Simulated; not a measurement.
Pulling on the Al1–H2 bond in AlH3O2 (SMILES [OH][AlH][OH]) (multiplicity 1 held, fragments rigid). Energies count from the point at 1.565 Å.
Geometry at that point (charge 0, multiplicity 1):
```xyz
6

Al    -0.351    -0.225    -0.187
H     -1.547    -1.014    -0.816
O     -0.129     1.392    -0.634
H      0.576     1.948    -0.298
O      0.734    -0.915     0.923
H      0.690    -1.819     1.236
```

| level | energy at R = 5.007 Å (kcal/mol) | cost |
|---|---|---|
| R-HF/cc-pV(D+d)Z | 164.73 | - |
| U-HF/cc-pV(D+d)Z | 69.79 | - |
| R-MP2/cc-pV(D+d)Z | 116.76 | - |
| U-MP2/cc-pV(D+d)Z | 83.09 | - |
| R-SCS-MP2/cc-pV(D+d)Z | 108.78 | - |
| U-SCS-MP2/cc-pV(D+d)Z | 86.06 | - |
| R-CCSD/cc-pV(D+d)Z | 94.21 | - |
| U-CCSD/cc-pV(D+d)Z | 87.00 | - |
| R-CCSD(T)/cc-pV(D+d)Z | 79.79 | - |
| U-CCSD(T)/cc-pV(D+d)Z | 86.80 | - |
| CASSCF(2,2)/cc-pV(D+d)Z | 78.58 | - |
| SC-NEVPT2 on CASSCF(2,2)/cc-pV(D+d)Z | 82.28 | ×1 |
| FIC-NEVPT4(SD) on CASSCF(2,2)/cc-pV(D+d)Z | 86.40 | ×1 |
| FIC-MRCISD on CASSCF(2,2)/cc-pV(D+d)Z | 85.50 | - |
| FIC-MRCISD+Q on CASSCF(2,2)/cc-pV(D+d)Z | 87.01 | ×2 |

The rows run from 69.79 (U-HF/cc-pV(D+d)Z) to 164.73 kcal/mol (R-HF/cc-pV(D+d)Z). In cc-pV(D+d)Z the value moves R-HF 164.73, R-MP2 116.76, R-CCSD 94.21, R-CCSD(T) 79.79, a shift of -84.94 from R-HF to R-CCSD(T). At this long bond restricted coupled cluster breaks down: R-CCSD ends too high and R-CCSD(T) too low beside U-CCSD(T) (86.80) and FIC-MRCISD+Q (87.01), which is a failure of the method on a closed-shell reference and not the bond's true energy.

R- and RO- levels are restricted; in cc, def2 and unpolarised 6-31G sets they are followed outwards from rest. U- levels take the lowest unrestricted solution at each point, which mixes spins at long bonds. Active spaces are followed from a long bond inwards. Levels need not reach the same state.

Frozen-core correlation.

Doubts at one or more of the structures used: a restricted determinant that unrestricted orbitals would lower (R-HF/cc-pV(D+d)Z, R-MP2/cc-pV(D+d)Z, R-SCS-MP2/cc-pV(D+d)Z, R-CCSD/cc-pV(D+d)Z, R-CCSD(T)/cc-pV(D+d)Z); a spin-contaminated determinant (U-HF/cc-pV(D+d)Z, U-MP2/cc-pV(D+d)Z, U-SCS-MP2/cc-pV(D+d)Z, U-CCSD/cc-pV(D+d)Z, U-CCSD(T)/cc-pV(D+d)Z); other coupled-cluster roots lie near (R-CCSD/cc-pV(D+d)Z, R-CCSD(T)/cc-pV(D+d)Z); T1 above 0.05 (R-CCSD/cc-pV(D+d)Z, R-CCSD(T)/cc-pV(D+d)Z).

The values were computed with an electronic-structure code (Gaussian orbitals). Each number belongs to the level named beside it.

Costs are rough ratios of core time to SC-NEVPT2 on CASSCF(2,2)/cc-pV(D+d)Z (about 4 s over the structures, on one shared machine); a dash marks a level with no comparable run of its own.

The program is a first-principles code.
